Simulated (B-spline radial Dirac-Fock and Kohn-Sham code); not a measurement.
Scattering functions of Xe¹⁸⁺

System: Xe¹⁸⁺ in the configuration [Ar] 3d10 4s2 4p6.

Method: configuration-average Dirac-Fock orbitals. Computed with an atomic code on a B-spline grid. f₀ is the Fourier transform of the spherical electron density, S the Waller-Hartree incoherent function, and s = sin θ/λ.

```tsv
s (Å⁻¹)	f₀	S
0	36.000	0.000
0.08	35.717	0.284
0.09	35.643	0.358
0.11	35.469	0.529
0.14	35.148	0.843
0.16	34.895	1.086
0.2	34.303	1.644
0.24	33.608	2.280
0.28	32.824	2.974
0.34	31.517	4.084
0.41	29.857	5.421
0.49	27.885	6.937
0.59	25.458	8.753
0.72	22.579	10.939
0.86	19.958	13.041
1.04	17.260	15.333
1.25	14.748	17.527
1.5	12.238	19.746
1.8	9.738	22.066
2.17	7.516	24.458
2.61	5.990	26.693
3.14	5.047	28.698
3.78	4.281	30.439
```

f₀ starts at the number of electrons, 36, and has fallen to half at s ≈ 0.99 Å⁻¹. The sum of ⟨r²⟩ over the electrons is 6.045 bohr².
